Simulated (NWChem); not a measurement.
Molecule: GaH$_{3}$OCl$_{2}$; SMILES of its parts O.[GaH]([Cl])[Cl]

```xyz
7

Ga     0.1936     0.0001     0.5754
H      0.3991     0.0013     2.1168
Cl    -0.4133     1.8401    -0.4711
Cl    -0.4216    -1.8388    -0.4680
O      2.1295    -0.0048    -0.3150
H      2.1306    -0.7865    -0.9006
H      2.1347     0.7775    -0.8999
```
Atoms are numbered in this order, from 1.

Results from NWChem. Structure relaxed at the B3LYP/6-31G* (spherical d) level. B3LYP is NWChem's, with the RPA form of VWN correlation. Vzz is the largest principal value of the second derivative of the potential at the nucleus (NWChem prints the opposite sign); η is the asymmetry. Non-relativistic.

```
level                Vzz Ga1 (a.u.)  η Ga1  Vzz Cl4 (a.u.)  η Cl4  Vzz O5 (a.u.)  η O5  relative time
-------------------  --------------  -----  --------------  -----  -------------  ----  -------------
B3LYP/def2-SVP                1.503   0.88           1.702   0.19         -1.523  0.73              1
B3LYP/def2-TZVP               1.782   0.93           1.840   0.22         -1.500  0.74              2
CAM-B3LYP/def2-TZVP           1.871   0.93           1.845   0.21         -1.485  0.75             20
CAM-B3LYP/def2-SVP            1.593   0.88           1.716   0.18         -1.508  0.74              2
```

The last column is a rough cost ratio, cheapest run = 1.
